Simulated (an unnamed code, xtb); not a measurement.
One start relaxed at several levels (xtb for GFN2-xTB, else the unnamed code in def2-TZVP; the unnamed code runs restricted): [C3H11OSi]+ (intended: SMILES C[Si](C)(C)[OH2+]), torsions set: C1-Si2-C3-H9 = -60 deg, C1-Si2-C4-H12 = 0 deg.

```xyz
16

C     -1.8491    -0.4513    -0.3184
Si    -0.0191     0.0115    -0.2638
C      1.2631    -1.3184    -0.6521
C      0.4452     1.8297    -0.4673
O      0.2659    -0.0576     1.7864
H     -2.2079    -0.4702    -1.3446
H     -2.4706     0.2625     0.2180
H     -2.0386    -1.4387     0.0983
H      1.1972    -2.1574     0.0383
H      2.2716    -0.9215    -0.5715
H      1.1590    -1.7111    -1.6620
H     -0.4318     2.4592    -0.6022
H      0.9658     2.1931     0.4150
H      1.1074     1.9965    -1.3162
H      0.0228     0.6648     2.3779
H      0.3196    -0.8908     2.2640
```
Charge +1, spin multiplicity 1.

Bonds are judged by distance (1.2 times the sum of covalent radii, 1.32 for bridging hydrogen, 1.5 where pieces are held stiffly; atoms across a flat four-ring of two O, N, S or halogen bridges, and doubly bridged s-block atoms, are not joined).

| level | first stationary point | lowering from it (kcal/mol) | final structure | point group | C–Si bonds (Å) | O–Si bonds (Å) | C–H bonds (Å) | lowest mode (cm⁻¹) | rough cost (core-s, shared machine) |
|---|---|---|---|---|---|---|---|---|---|
| GFN2-xTB | minimum | 0.0 | same bonds | C1 (close to Cs) | 1.887 to 1.891 | 2.092 | 1.087 to 1.088 | 69 | - |
| PBE | minimum | 0.0 | same bonds | Cs | 1.851 to 1.853 | 1.916 | 1.099 to 1.103 | 77 | 800 |
| B3LYP (VWN5) | minimum | 0.0 | same bonds | Cs | 1.847 to 1.848 | 1.901 | 1.092 to 1.095 | 75 | 2000 |
